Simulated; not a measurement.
The gradient vanishes at this geometry of YH2.

```xyz
3

Y      0.0000     0.0000    -0.6621
H      1.7016     0.0000     0.3311
H     -1.7016     0.0000     0.3311
```
Charge 0, spin multiplicity 2.

Is this stationary point a minimum or a saddle point for MP2/def2-TZVP with def2 ECPs, unrestricted, no frozen orbitals as run? Give the evidence from the Hessian.

Minimum. Modes (cm⁻¹): 453, 1486, 1548. At this point <S²> of the reference = 0.75. Spin–orbit coupling is left out, which matters for heavy atoms. The multiplicity was held at 2; other spin states were not compared, and one may lie lower.
